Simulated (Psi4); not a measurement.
C₄H₆, singlet, geometry from GFN2-xTB, atoms displaced at random by about 0.02 Å a coordinate. Base run: B3LYP/STO-3G (Psi4 1.11).

Input for Psi4:
```
memory 2 GB

molecule {
0 1
  C    -0.03417843    1.09990180    0.29380436
  C     0.00126745   -1.08605962    0.34229678
  C     0.67261427    0.02003818   -0.33937352
  C    -0.73063350   -0.01411576   -0.37025561
  H    -0.02261696    1.21439145    1.40819127
  H    -0.01883003    2.11308940   -0.17797754
  H    -0.01546728   -1.10391173    1.39098330
  H     0.01043090   -2.09647580   -0.11497858
  H     1.48895079    0.00013588   -1.11339011
  H    -1.48431443   -0.01260299   -1.12452027
}

set basis sto-3g

optimize('b3lyp')
print_variables()
```

Variants of this job, named by their change:

```csv
change,ΔE vs base (µEh),optimiser steps,core-seconds (rough)
base,0.0,7,30
step_type = nr,0.0,7,30
hess_update = powell,-0.1,8,30
g_convergence = gau,0.0,7,30
intrafrag_step_limit = 0.05,-0.1,9,40
hess_update = bofill,0.0,8,50
intrafrag_hess = lindh,3.4,23,100
```
